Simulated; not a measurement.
Lu+, configuration [Xe] 4f14 6s2 (the NIST ground configuration). Calculated with a radial shooting solver on a logarithmic mesh with Libxc functionals: scalar-relativistic Kohn-Sham, B86b exchange with PBE correlation, spin-polarised, spherical densities, point nucleus.

Normalised radial functions P(r) = r R(r), r in bohr:

```
   r/bohr * 5s, o 5p, + 6s (the largest magnitude, 1.09, reaches the edge; | marks zero, & curves that meet)
 0.001118                             &*
 0.001301                             o+*
 0.001515                             o+*
 0.001763                             o+*
 0.002053                             o+*
  0.00239                             o+ *
 0.002782                             o+ *
 0.003239                             o+ *
 0.003801                             o+ *
 0.004425                             o+  *
 0.005151                             |&  *
 0.005997                             |&  *
 0.006981                             |&  *
 0.008127                             |&  *
 0.009461                             |&  *
  0.01101                             |+o *
  0.01282                             |+o *
  0.01493                             |+ &
  0.01738                             |+*o
  0.02023                             +*  o
  0.02355                             &   o
  0.02742                           *+|    o
  0.03192                          * +|    o
  0.03716                        *  + |     o
  0.04326                       *   + |     o
  0.05036                      *    + |    o
  0.05863                      *    + |   o
  0.06825                        *  + |  o
  0.07945                          * +|o
  0.09324                           o &
   0.1085                        o    |+  *
   0.1264                      o      | +    *
   0.1471                     o       |  +      *
   0.1713                     o       |  +     *
   0.1994                        o    | +    *
   0.2321                            o+*
   0.2702                        *  + |   o
   0.3146                  *      +   |       o
   0.3662               *        +    |           o
   0.4263                *        +   |           o
   0.4963                     *     + |        o
   0.5778                             |& o
   0.6726                        o    |   +      *
    0.783                o            |      +            *
   0.9116         o                   |       +                *
    1.061      o                      |      +                   *
    1.235     o                       |   +                    *
    1.438       o                    +|                   *
    1.674           o           +     |              *
    1.949               o   +         |        *
    2.287               +    o        |    *
    2.663             +         o     |  *
      3.1             +            o  |*
    3.609               +            o*
    4.201                  +         o*
    4.891                     +       &
    5.694                        +    &
    6.629                          +  &
    7.717                            +&
    8.984                             &
    10.46                             &
```

5s: eigenvalue -69.983 eV, 4 radial nodes at r = 0.0231, 0.0921, 0.240, 0.566 bohr, <r> = 1.17 bohr, 90 % of the charge inside 1.69 bohr. 5p: eigenvalue -40.428 eV, 3 radial nodes at r = 0.0832, 0.243, 0.609 bohr, <r> = 1.38 bohr, 90 % of the charge inside 2.04 bohr. 6s: eigenvalue -11.082 eV, 5 radial nodes at r = 0.0231, 0.0920, 0.239, 0.553, 1.40 bohr, <r> = 3.26 bohr, 90 % of the charge inside 4.73 bohr.

Cost: the calculation behind this took 0.43 s of wall time on one thread (processor not recorded).
